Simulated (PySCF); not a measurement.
C2BrCl2F. Atoms are numbered in the order given.

```xyz
6

F     -1.9202    -0.7379     0.0000
C     -0.6301    -0.9855     0.0000
Cl    -0.2446    -2.6441     0.0000
C      0.2788     0.0033     0.0000
Cl     1.9596    -0.3006     0.0000
Br    -0.2790     1.7884     0.0000
```
Charge 0, spin multiplicity 1.

Geometry: PBE0-D3(BJ)/def2-SVP. The structure was generated by enumeration; whether it is a known compound was not checked.

Level of theory: PBE/def2-TZVP (PySCF).

Atomic charges (e):

| atom | meta-Löwdin | Löwdin | Mulliken | IAO |
|---|---|---|---|---|
| F1 | -0.20 | 0.26 | -0.10 | -0.21 |
| C2 | 0.22 | -0.74 | 0.19 | 0.21 |
| Cl3 | 0.03 | 0.47 | -0.02 | 0.06 |
| C4 | -0.13 | -0.82 | -0.05 | -0.20 |
| Cl5 | 0.03 | 0.45 | -0.03 | 0.06 |
| Br6 | 0.05 | 0.39 | 0.01 | 0.09 |

### Question
Give the Mayer and Wiberg (Löwdin basis) orders of the bonds. (An estimate is asked for; the answer gives what the named calculation found.)

### Answer

| bond | Mayer | Wiberg |
|---|---|---|
| F1–C2 | 1.16 | 1.84 |
| C2–Cl3 | 1.25 | 1.81 |
| C2–C4 | 1.66 | 1.94 |
| C4–Cl5 | 1.18 | 1.78 |
| C4–Br6 | 1.15 | 1.68 |
